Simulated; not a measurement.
Reaction (ligand exchange at the Si–C bond): `FC(F)[SiH2][SiH3]` + `[OH][SnH3]` → `[SiH3][SiH2][O][SnH3]` + `FCF`

Gas-phase electronic energies from the program, PBE0-D4/def2-TZVP geometries. CCSD(T)/CBS adds triple-zeta CCSD(T) − MP2 to the extrapolated MP2 energy (def2 sets, frozen cores). This one scheme is used for every species. Functionals use def2-TZVPP. B3LYP here is the variant with VWN-RPA as its local correlation; programs differ in this. Elements past krypton have def2 core potentials. For Sn outer-core shells are correlated without core-valence functions, which leaves a few kJ/mol of doubt a bond. One conformer a species, not always the lowest.

`FC(F)[SiH2][SiH3]`:

Cartesian coordinates in Å:
```
F 0.656 0.137 2.167
C 1.285 -0.388 1.073
F 1.019 -1.728 1.057
Si 0.615 0.437 -0.533
Si -1.692 0.079 -0.687
H 2.363 -0.273 1.233
H 1.353 -0.168 -1.673
H 0.952 1.883 -0.451
H -2.376 0.673 0.489
H -1.975 -1.378 -0.748
H -2.200 0.726 -1.926
```

`[OH][SnH3]`:

```xyz
6

O    -0.292   -1.344   -0.602
Sn    0.260    0.404    0.119
H    -1.202   -1.568   -0.397
H     0.094    0.365    1.820
H    -0.739    1.612   -0.561
H     1.879    0.533   -0.379
```

`[SiH3][SiH2][O][SnH3]`:

```xyz
12

Si    2.356   -0.651    0.801
Si    0.650    0.294   -0.495
O    -0.793   -0.074    0.173
Sn   -2.676    0.301   -0.247
H     2.222   -2.132    0.861
H     2.325   -0.120    2.192
H     3.683   -0.324    0.206
H     0.744   -0.218   -1.897
H     0.845    1.774   -0.580
H    -3.531   -0.474    1.000
H    -2.850    1.996   -0.230
H    -2.975   -0.371   -1.785
```

`FCF`:

Z-matrix (Å, degrees):
```
C
F 1 1.351
F 1 1.351 2 108.6
H 1 1.093 2 108.8 3 118.2
H 1 1.094 2 108.8 3 -118.2
```

Task: Is it downhill or uphill in electronic energy at CCSD(T)/CBS, and by how much? (Estimate.)

Result: Computed: Downhill: ΔE = -133.6 kJ/mol.

Task: What do these levels give: PBE-D4, B3LYP-D4, B2PLYP, PBE0, CCSD(T)/def2-TZVPP, HF/CBS(def2)? (Estimate.)

Result: Computed: PBE-D4 -112.4, B3LYP-D4 -130.7, B2PLYP -134.2, PBE0 -122.2, CCSD(T)/def2-TZVPP -135.0, HF/CBS(def2) -159.7 kJ/mol.

Largest T1 diagnostic among the species: 0.014.

From PBE to PBE0 (25 % exact exchange), in def2-TZVPP and without D4, ΔE moves by −10.9 kJ/mol. In def2-TZVPP, CCSD(T) changes the Hartree–Fock value by +22.3 kJ/mol (the triples alone add +3.1 kJ/mol) and MP2 changes it by +17.4 kJ/mol.

Wall times of runs on species here (5 to 12 atoms): PBE-D4/def2-TZVPP single point (4 runs), 0.5 to 3 s each; PBE0-D4/def2-TZVPP single point (4 runs), 0.45 to 4.2 s each; B3LYP-D4/def2-TZVPP single point (4 runs), 0.65 to 7 s each; PBE0-D4/def2-TZVP vibrational analysis (2 runs), 7 to 21 s each; PBE0-D4/def2-TZVP relaxation (4 runs), 2.4 to 33 s each; CCSD(T)/def2-TZVPP single point (4 runs), 2.5 s to 5.3 min each. They ran on 2 to 4 threads of Arm Neoverse V1 (where recorded). Some hosts were shared, so the times are rough. The program was a development build.
